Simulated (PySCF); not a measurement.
## Which determinant of SnAt lies lowest?

Unrestricted PBE0; Sn def2-SVPD with ECP28, At def2-SVPD with ECP60; scalar-relativistic core potentials (PySCF 2.14). Outer shells of the fragments: Sn 4d10 5s2 5p2; At 5d10 6s2 6p5.

Followed along the bond (rough minima from three points):

```json
{"2Ms+1": "2", "unpaired": "π ↑", "⟨S²⟩ at the start": "0.75", "R at minimum (Å)": "2.83", "Te (eV)": "0.00"}
{"2Ms+1": "4", "unpaired": "σ ↑, π ↑↑", "⟨S²⟩ at the start": "3.76", "R at minimum (Å)": "none in the scan", "Te (eV)": "≤ 2.65"}
```

Solutions found at the starting distance of 2.775 Å, counted from the lowest of them; the search is not exhaustive and high or unbound solutions are not listed, so other states can lie among these:

```csv
2Ms+1,unpaired,term,E (eV),⟨S²⟩,⟨Lz²⟩,μ (D)
2,π ↑,²Π,0.00,0.75,1.01,-1.77
2,σ ↑,²Σ⁺,2.10,0.75,0.00,-1.96
4,"σ ↑, π ↑↑",⁴Σ⁻,2.69,3.76,0.00,0.44
4,π ↑↑↑,⁴Π,3.09,3.76,1.00,3.33
2,"σ ↓, π ↑↑",mixed,3.22,1.76,0.00,0.95
2,"σ ↑, π ↑↓",mixed,3.27,1.76,2.01,0.82
2,π ↑↑↓,mixed,3.38,1.76,3.02,3.35
2,σ ↑,mixed,4.06,0.76,2.00,1.01
4,"σ ↑↑, π ↑",⁴Π,4.37,3.75,1.01,-0.19
4,"σ ↑, π ↑↑",mixed,4.66,3.75,2.01,1.85
4,"σ ↑, π ↑↑",mixed,4.83,3.76,2.01,1.82
2,"σ ↑, π ↑, δ ↓",mixed,8.44,1.76,4.81,-0.39
```

A term symbol is given only where ⟨S²⟩ and ⟨Lz²⟩ are close to those of a pure state; real π, δ and φ orbitals otherwise mix terms. A positive dipole means Sn(−)At(+).

These are scalar-relativistic numbers at best; spin–orbit coupling would shift them, the dissociation energy most. Counting both spins, an empty level lies below a filled one in some of these solutions, because spin and occupation are held.

Time and hardware: the PySCF run behind this (2 atoms in its input) took 23 s on one thread of Arm Neoverse N1. The host was shared, so the time is rough.
